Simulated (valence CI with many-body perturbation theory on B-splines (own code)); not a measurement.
Results of a calculation; reference values are marked as such.
**From CI to CI+MBPT in Fr47+**

Method: valence CI with perturbative core correlation (CI+MBPT): four valence electrons over a frozen Dirac-Fock core [Kr], radial functions for each j: 9 s, 9 p, 10 d, 8 f, 5 g, 3 h, 1 i, with the one-electron correlation potential Σ1 (screened to all orders), the two-electron term Σ2, the three-electron term Σ3, Breit, model QED; selected single and double excitations, second order for the rest (own B-spline code, finite nucleus).

The last digits are not significant, and no measured levels were compared; by estimate large intervals hold to a few tenths of a per cent, small ones and those within an open d or f shell to about a per cent. The list stops below the first excitations out of the core. Only levels of the ground parity were solved; by the run's estimate the other parity begins above the list, which can be wrong where configurations are misplaced.

Each rung adds one term. CI alone is the Dirac-Coulomb CI over the frozen core; QED comes last and gives the full result, which names the levels. Energies are above (4d3/2^4) J=0 on the same rung, in cm⁻¹.

Levels are named by their leading jj configuration (3d3/2^4 stands for four electrons in 3d with j = 3/2), which in mixed levels can hold well under half, so a name can repeat and another be missing. Letters in brackets count levels of one name in rising energy.

```
                    Level  CI alone     Σ1     Σ2     Σ3   Breit    QED     Full
      (4d3/2^3 4d5/2) J=1    315761  +1174   +763   +703   -6340   +873   312934
      (4d3/2^3 4d5/2) J=4    372412  +1204  -2378   -279   -8395   +874   363440
      (4d3/2^3 4d5/2) J=2    380890  +1221  -1563    +81   -7346   +895   374177
      (4d3/2^3 4d5/2) J=3    394787  +1221  -2688   -346   -7471   +888   386391
(4d3/2^2 4d5/2^2) J=0 [a]    667190  +2340  +2100    -43  -12282  +1743   661049
(4d3/2^2 4d5/2^2) J=2 [a]    668470  +2322   +613   +636  -12655  +1727   661114
(4d3/2^2 4d5/2^2) J=4 [a]    685742  +2370   -707   +411  -14333  +1751   675235
(4d3/2^2 4d5/2^2) J=3 [a]    690413  +2368   -898    +97  -13519  +1750   680211
    (4d3/2^2 4d5/2^2) J=5    712288  +2383  -2957   -121  -15312  +1744   698025
    (4d3/2^2 4d5/2^2) J=6    729308  +2401  -4232    -73  -16682  +1745   712468
    (4d3/2^2 4d5/2^2) J=1    725356  +2378   -897   -141  -13105  +1755   715346
(4d3/2^2 4d5/2^2) J=3 [b]    740217  +2366  -2677   -461  -13967  +1739   727216
(4d3/2^2 4d5/2^2) J=4 [b]    747482  +2391  -2966  -1195  -15013  +1752   732450
(4d3/2^2 4d5/2^2) J=2 [b]    749934  +2378  -2160   -380  -13923  +1752   737601
(4d3/2^2 4d5/2^2) J=2 [c]    796359  +2365   +250   -906  -13003  +1751   786817
(4d3/2^2 4d5/2^2) J=4 [c]    820670  +2393  -3965  -1026  -14064  +1758   805765
(4d3/2^2 4d5/2^2) J=2 [d]    868909  +2412  -3218  -1876  -13087  +1774   854915
(4d3/2^2 4d5/2^2) J=0 [b]    931472  +2445  -1143  -2138  -12332  +1805   920109
  (4d3/2 4d5/2^3) J=4 [a]   1037140  +3516  +1008   -177  -20103  +2614  1024000
```

The middle columns are the shifts that each term adds.

Q: How does the ionisation energy move along the ladder, and which term matters most?

A: CI alone 2561.9, + Σ1 2564.9, + Σ2 2567.6, + Σ3 2567.5, + Breit 2565.4, + QED 2565.6 eV. The largest step is Σ1, 3.0 eV. NIST lists 2564 ± 4 eV (theoretical).

Time and hardware: the run behind this took 2.2 min of wall time on one thread of Arm Neoverse V1. The host was shared, so the time is rough.
